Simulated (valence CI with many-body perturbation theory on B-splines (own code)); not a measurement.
Values are calculated unless marked as measured or tabulated.
# Run record, Md68+

Method: relativistic CI+MBPT: five valence electrons over a frozen Dirac-Fock core [Ar] 3d10, a basis of 3 s, 3 p, 2 d, 1 f functions for each j, with the one-electron correlation potential Σ1 (screened to all orders), the two-electron term Σ2, the three-electron term Σ3, Breit, model QED; selected single and double excitations, second order for the rest, scaled by the run's own slope (own B-spline code, finite nucleus).

Command, and the settings that its task file holds:

```sh
python run_cv.py task.json out
```

```
atom Md  Z=101  mass_number=258  rms_radius_fm=5.8921
core [Ar] 3d10
valence 4s2 4p3
avg = 1
basis = S
breit = 1
cap = 10000
capref = 1200
cscale = 1
de = 0.0
dress = 0
eps = 2e-08
extrap = 1
h = 0.27
hh = 1
l2 = 3
lcore = 6
maxit = 60
n2 = 5
natural = 1
nlev = 21
nno = [0, 0, 0, 0, 0]
nroot = 26
nsp = [3, 3, 2, 1, 0]
pt2 = 1
qed = 1
rpa = 1
s1 = 1
s2 = 1
s3 = 1
screen = 1
tol = 2e-05
whole = 1
```

It took 17 s on 1 thread of Arm Neoverse V2 (shared host).

Log. The first blocks belong to the next ion, which gives the ionisation energy. Fields: 2J, parity (1 odd), roots, reference size, generating configurations, candidates as configurations/state functions, variational space P, stored matrix elements, Davidson steps; e2 is the range of second-order energies in hartree. The first line gives the box (bohr), its intervals, the orbitals and the steps of their self-consistent field. Window is the range of levels sought, series limit the energy at which the first omitted orbital would enter, core excitation an estimate of the first excitation out of the core, left out the lowest levels not solved, and shifts from estimates the range by which levels moved from their first estimate, all in cm⁻¹.

```
rmax 1.7 intervals 54 orbitals 15 references ['4s2 4p3', '4s2 4p2 4d', '4s 4p4', '4s2 4p2 4f', '4s2 4p 4d2'] scf 3 t 1.0
2J=0 par=0 roots 2 ref 22 generators 5 cand 368/536 P 193/273 nnz 0 it 0
2J=0 par=0 roots 2 ref 22 generators 8 cand 272/417 P 269/382 nnz 0 it 0
   second order: generators 12 cand 371/604 e2 -0.00000 -0.00000
reference levels 478, estimated 80, window 7085550 1/cm; series limit 18082383, core excitation 27018231
2J=3 par=1 roots 3 ref 38 generators 7 cand 389/3318 P 613/3069 nnz 1.2e+06 it 4
2J=3 par=1 roots 3 ref 38 generators 13 cand 703/7582 P 691/3627 nnz 1.5e+06 it 5
   second order: generators 29 cand 925/9923 e2 -0.00002 -0.00001
2J=3 par=0 roots 7 ref 72 generators 10 cand 521/4517 P 645/3481 nnz 1.5e+06 it 4
2J=3 par=0 roots 7 ref 72 generators 27 cand 975/9647 P 790/4545 nnz 2.3e+06 it 7
   second order: generators 39 cand 1023/10826 e2 -0.00002 -0.00001
2J=5 par=0 roots 7 ref 80 generators 10 cand 524/5265 P 619/3587 nnz 1.7e+06 it 4
2J=5 par=0 roots 7 ref 80 generators 30 cand 1146/13574 P 791/5089 nnz 2.9e+06 it 10
   second order: generators 41 cand 1096/15102 e2 -0.00002 -0.00001
2J=5 par=1 roots 3 ref 39 generators 7 cand 503/4359 P 591/3382 nnz 1.4e+06 it 4
2J=5 par=1 roots 3 ref 39 generators 16 cand 804/9827 P 670/4000 nnz 1.9e+06 it 5
   second order: generators 32 cand 1137/14874 e2 -0.00002 -0.00001
2J=1 par=1 roots 2 ref 23 generators 7 cand 300/1452 P 642/2430 nnz 0 it 3
2J=1 par=1 roots 2 ref 23 generators 11 cand 567/3475 P 714/2765 nnz 8.7e+05 it 4
   second order: generators 22 cand 828/4970 e2 -0.00001 -0.00001
2J=7 par=1 roots 2 ref 31 generators 5 cand 400/3352 P 525/3124 nnz 1.3e+06 it 4
2J=7 par=1 roots 2 ref 31 generators 13 cand 808/9193 P 615/3779 nnz 1.8e+06 it 5
   second order: generators 28 cand 1154/15713 e2 -0.00002 -0.00002
2J=1 par=0 roots 5 ref 43 generators 10 cand 621/3124 P 670/2306 nnz 0 it 4
2J=1 par=0 roots 5 ref 43 generators 24 cand 874/5230 P 822/2999 nnz 9.1e+05 it 5
   second order: generators 36 cand 972/6284 e2 -0.00001 -0.00000
2J=7 par=0 roots 3 ref 65 generators 3 cand 196/1803 P 357/2317 nnz 0 it 4
2J=7 par=0 roots 3 ref 65 generators 15 cand 1049/10820 P 510/3561 nnz 1.8e+06 it 5
   second order: generators 26 cand 1116/13138 e2 -0.00002 -0.00001
2J=9 par=0 roots 1 ref 43 generators 1 cand 68/687 P 205/1112 nnz 0 it 0
2J=9 par=0 roots 1 ref 43 generators 7 cand 684/6009 P 330/1985 nnz 0 it 5
   second order: generators 17 cand 1055/10774 e2 -0.00003 -0.00003
left out: unestimated 10256315, estimated 7766104, shifts from estimates -60 to 3
operators 1.1
```

The Davidson iterations converged. The settings are bad on purpose, so the numbers may not be properties of the ion.

No measured spectrum was set against this ion. As an estimate, large intervals hold to a few tenths of a per cent, small ones and those within an open d or f shell to about a per cent.

```yaml
Valence_energy: -1036.968 hartree
Ionisation_energy: "4975.4 eV (NIST: 4970 ± 50 eV (theoretical))"
Reference_configurations_for_the_orbitals: 4s2 4p3, 4s2 4p2 4d, 4s 4p4, 4s2 4p2 4f, 4s2 4p 4d2
Radial_orbitals: 15
Box_radius: 1.661 bohr
Largest_variational_space: 5089
Lowest_levels: (4s^2 4p1/2^2 4p3/2) J=3/2 0.00, (4s^2 4p1/2^2 4d3/2) J=3/2 2055.5, (4s^2 4p1/2^2 4d5/2) J=5/2 2971.7, (4s^2 4p1/2 4p3/2^2) J=3/2 4113.3, (4s^2 4p1/2 4p3/2^2) J=5/2 4177.5, (4s^2 4p1/2 4p3/2^2) J=1/2 4266.2, (4s^2 4p1/2^2 4f5/2) J=5/2 5199.5, (4s^2 4p1/2^2 4f7/2) J=7/2 5484.7, (4s 4p1/2^2 4p3/2^2) J=5/2 5550.5, (4s 4p1/2^2 4p3/2^2) J=1/2 5744.7, (4s 4p1/2^2 4p3/2^2) J=3/2 5759.0, (4s^2 4p1/2 4p3/2 4d3/2) J=5/2 [a] 6152.6, (4s^2 4p1/2 4p3/2 4d3/2) J=1/2 [a] 6164.9, (4s^2 4p1/2 4p3/2 4d3/2) J=3/2 [a] 6164.9 × 10³ cm⁻¹
```

Levels are named by their leading jj configuration (3d3/2^4 stands for four electrons in 3d with j = 3/2), which in mixed levels can hold well under half, so a name can repeat and another be missing. Letters in brackets count levels of one name in rising energy.
